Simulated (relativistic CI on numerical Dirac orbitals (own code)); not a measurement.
## What each ingredient does to the levels of Db²²⁺

Base calculation: Dirac-Coulomb-Breit CI, orbitals from a KLI potential per configuration, QED by a radiative potential, unscaled Slater integrals.

Configurations in the expansion (outside the closed core [Xe] 4f14): 5d10 5f3 6s2, 5d10 5f4 6s, 5d10 5f3 6s 6p, 5d10 5f2 6s2 6p, 5d10 5f3 6s 6d, 5d10 5f2 6s 6p2, 5d10 5f2 6s2 5g, 5d9 5f4 6s2, 5d10 5f4 6d, 5d10 5f2 6s2 6d, 5d10 5f3 6s 6f, 5d10 5f 6s2 6p 6d, 5d10 5f 6s2 5g 6p, 5d10 5f2 6s2 7s, 5d10 5f2 6s2 6f, 5d10 5f3 6s 7s, 5d10 5f2 6s2 7p, 5d10 5f 6s2 6p 6g, 5d10 5f 6s2 6d 6f, 5d10 5f2 6s2 8s, 5d10 5f2 6s2 7f, 5d10 5f2 6s2 9s, 5d10 5f 6s2 6p2, 5d10 5f 6s 6p3, 5d10 6s2 6p3, 5d10 5f 6s 6p2 6d, 5d10 6s2 5g 6p2, 5d10 5f 6s2 6d2, 5d10 5f 6s 6p 6d2, 5d10 6s2 6p 6d2, 5d10 5f 6s 6d3, 5d10 6s2 5g 6d2. Double excitations out of closed p, d and f shells are left out; levels of such configurations are missing from the list, as are those of other unlisted configurations, and high levels can miss mixing partners.

The lowest level and the first level of each name with at least 55 % of one term (blank where a level has no safe partner in the second run):

```csv
Level,Base (cm⁻¹),Shift (cm⁻¹)
5d10 5f3 6s2 4I°_9/2,0.0,0.0
5d10 5f3 6s2 4I°_11/2,32106.6,+1218.0
5d10 5f3 6s2 4I°_13/2,51246.9,+1653.4
5d10 5f3 6s2 4F°_5/2,54213.0,+984.6
5d10 5f3 6s2 4G°_7/2,65283.9,+1112.8
5d10 5f3 6s2 2K°_13/2,78469.2,+2226.7
5d10 5f4 6s 6I_7/2,92526.1,+4056.2
5d10 5f3 6s2 2D°_5/2,102602.3,+2203.2
5d10 5f4 6s 6I_9/2,103668.6,+4281.6
5d10 5f3 6s2 2H°_9/2,107169.2,+2127.9
5d10 5f3 6s2 4D°_7/2,109052.4,+1717.8
5d10 5f3 6s2 2I°_13/2,113153.3,+2570.7
5d10 5f3 6s2 2L°_17/2,117510.9,+2863.2
5d10 5f4 6s 6I_11/2,122643.3,+5322.1
5d10 5f4 6s 6F_1/2,132962.1,+4851.7
5d10 5f4 6s 6I_13/2,135445.1,+5731.9
5d10 5f3 6s2 2F°_7/2,142942.0,+2399.9
```

At this charge transitions that keep the count of f electrons are usually good to a few per cent. Terms inside the open d or f shell come out 10 to 20 % too wide with unscaled integrals. Levels that differ in their count of f electrons can be misplaced by several ten thousand cm⁻¹, since the correlation energy of f electrons is missing or only estimated; rates across such gaps can be off by orders of magnitude.

(1) One thing was changed in a second run, which moved the levels as shown. Which?
A. configuration mixing switched off
B. Breit term removed
C. QED terms removed
D. P86 correlation estimate
E. only the first 3 configurations

## Answers

(1) B. Breit term removed. The Breit term mainly narrows fine-structure intervals, so removing it widens them.

LS names give the leading component of a level, which can be under half, so a name can repeat, a term be missing and a line seem to break the LS rules.

Run times: of two timed runs behind this, the shorter took 14 s of wall time and the longer 16 s, on one thread of Arm Neoverse N1. The hosts were shared, so the times are rough.
